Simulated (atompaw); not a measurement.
**Plane-wave convergence, PAW (atompaw) potential for protactinium**

* Element: Pa
* Generator: atompaw 4.2.0.5
* Type: PAW
* Functional: PBEsol
* Relativity: scalar-relativistic
* Frozen core: [Xe] 4f14
* Valence charge: 23
* Reference configuration: 5d10 5f2 6s2 6p6 6d1 7s1.5 7p0.5
* Partial waves: 6s (bound): rc 2.40 bohr; 7s (bound): rc 3.00 bohr; 6p (bound): rc 2.80 bohr; 7p (bound): rc 3.00 bohr; 5d (bound): rc 1.20 bohr; 6d (bound): rc 3.00 bohr; 5f (bound): rc 3.00 bohr; 5f channel at 0.6 Ry: rc 3.00 bohr
* Local potential: bessel scheme, radius 2.90 bohr
* Core correction: smooth core density matched at 2.25 bohr
* Augmentation charge: besselshape compensation charge, radius 2.25 bohr; PAW radius 3.00 bohr; waves and projectors: custom rrkj gramschmidtortho

The pseudo-atom Hamiltonian at the reference potential is diagonalised in spherical Bessel functions j_l(qr) that vanish at 20 bohr, with q² up to the cutoff. All-electron valence levels (Ry): 6s -3.4126, 7s -0.3398, 6p -1.6984, 7p -0.1094, 5d -6.8909, 6d -0.2146, 5f -0.2241.

Q: How do the lowest levels (Ry) of each channel move with the cutoff, and are there ghosts?

A:

```json
{"cutoff (Ry)": "8", "s #1": "-3.4078", "s #2": "-0.3397", "s #3": "-0.0161", "p #1": "-1.6940", "p #2": "-0.0950", "d #1": "-0.2114", "d #2": "0.0328", "d #3": "0.1394", "f #1": "-0.0319", "f #2": "0.0796", "Σ f·Δε (mRy)": "67226.3"}
{"cutoff (Ry)": "21", "s #1": "-3.4125", "s #2": "-0.3398", "s #3": "-0.0162", "p #1": "-1.6984", "p #2": "-0.1093", "d #1": "-1.6324", "d #2": "-0.2146", "d #3": "0.0326", "f #1": "-0.2239", "f #2": "0.0790", "Σ f·Δε (mRy)": "52585.1"}
{"cutoff (Ry)": "45", "s #1": "-3.4126", "s #2": "-0.3399", "s #3": "-0.0162", "p #1": "-1.6984", "p #2": "-0.1094", "d #1": "-6.4937", "d #2": "-0.2146", "d #3": "0.0326", "f #1": "-0.2241", "f #2": "0.0790", "Σ f·Δε (mRy)": "3971.6"}
{"cutoff (Ry)": "80", "s #1": "-3.4126", "s #2": "-0.3399", "s #3": "-0.0162", "p #1": "-1.6984", "p #2": "-0.1094", "d #1": "-6.8883", "d #2": "-0.2146", "d #3": "0.0326", "f #1": "-0.2241", "f #2": "0.0790", "Σ f·Δε (mRy)": "26.1"}
{"cutoff (Ry)": "140", "s #1": "-3.4126", "s #2": "-0.3399", "s #3": "-0.0162", "p #1": "-1.6984", "p #2": "-0.1094", "d #1": "-6.8906", "d #2": "-0.2146", "d #3": "0.0326", "f #1": "-0.2241", "f #2": "0.0790", "Σ f·Δε (mRy)": "2.5"}
{"cutoff (Ry)": "260", "s #1": "-3.4126", "s #2": "-0.3399", "s #3": "-0.0162", "p #1": "-1.6984", "p #2": "-0.1094", "d #1": "-6.8908", "d #2": "-0.2146", "d #3": "0.0326", "f #1": "-0.2241", "f #2": "0.0790", "Σ f·Δε (mRy)": "0.3"}
{"cutoff (Ry)": "400", "s #1": "-3.4126", "s #2": "-0.3399", "s #3": "-0.0162", "p #1": "-1.6984", "p #2": "-0.1094", "d #1": "-6.8909", "d #2": "-0.2146", "d #3": "0.0326", "f #1": "-0.2241", "f #2": "0.0790", "Σ f·Δε (mRy)": "0.0"}
```

Result: no extra level below or beside the all-electron valence levels (s, p, d, f tested); 10 mRy is reached at 120 Ry and 1 mRy at 200 Ry.

Run time: the atompaw run behind this took 11 s of wall time on one thread (processor not recorded).
